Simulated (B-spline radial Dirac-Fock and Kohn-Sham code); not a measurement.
## Form factor and incoherent scattering function of Ce³⁴⁺

System: the Ce³⁴⁺ ion in the configuration 1s2 2s2 2p6 3s2 3p6 3d6.

These are calculated numbers from a radial atomic solver; the model is configuration-average Dirac-Fock orbitals. f₀ is the Fourier transform of the spherical electron density, S the Waller-Hartree incoherent function, and s = sin θ/λ.

```
s (Å⁻¹)      f₀       S
      0  24.000   0.000
   0.06  23.971   0.026
   0.08  23.948   0.047
    0.1  23.918   0.073
   0.12  23.883   0.105
   0.15  23.817   0.164
   0.18  23.737   0.236
   0.23  23.573   0.383
   0.28  23.371   0.563
   0.35  23.028   0.868
   0.43  22.554   1.285
   0.54  21.776   1.964
   0.67  20.699   2.889
   0.83  19.202   4.149
   1.02  17.292   5.720
   1.27  14.773   7.746
   1.58  11.958  10.003
   1.96   9.284  12.266
   2.43   7.168  14.390
   3.01   5.767  16.311
   3.73   4.770  18.067
   4.63   3.756  19.657
   5.75   2.694  20.961
```

f₀ starts at the number of electrons, 24, and has fallen to half at s ≈ 1.58 Å⁻¹. The sum of ⟨r²⟩ over the electrons is 1.109 bohr².
